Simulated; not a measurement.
The same carbene extrusion along the group B, Ga, In.

Computed with an electronic-structure code on PBE0-D4/def2-TZVP structures; ΔE is electronic, products minus reactants. CBS: MP2 limit from def2 TZ/QZ plus the TZ coupled-cluster correction, frozen cores. This one scheme is used for every species. DFT in def2-TZVPP. Triplets are unrestricted, without spin–orbit coupling. Elements past krypton have def2 core potentials. For Ga, In, Se outer-core shells are correlated without core-valence functions, which leaves a few kJ/mol of doubt a bond. Scalar relativity is left out up to krypton. Each species was taken in one conformer, which may not be the lowest.

| reaction | CCSD(T)/CBS(def2) (eV) |
| --- | --- |
| `CB(F)[SeH]` → `[CH2]` (triplet) + `FB[SeH]` | 5.06 |
| `[CH3][Ga]([F])[SeH]` → `[CH2]` (triplet) + `[F][GaH][SeH]` | ? |
| `[CH3][In]([F])[SeH]` → `[CH2]` (triplet) + `[F][InH][SeH]` | 4.89 |

Problem. Fill in the missing values. (An estimate is asked.)

Solution. Computed: `[CH3][Ga]([F])[SeH]` → `[CH2]` (triplet) + `[F][GaH][SeH]`: +5.00 eV.

Largest T1 diagnostic: 0.014, for `[F][InH][SeH]`.

Wall times of runs on species here: PBE0-D4/def2-TZVP vibrational analysis (7 runs), 1.9 s to 1.9 min each. They ran on 2 to 4 threads of AMD EPYC 7R13 (where recorded), plus one NVIDIA H100 GPU for one of the runs. Some shared hosts and GPUs; development build.
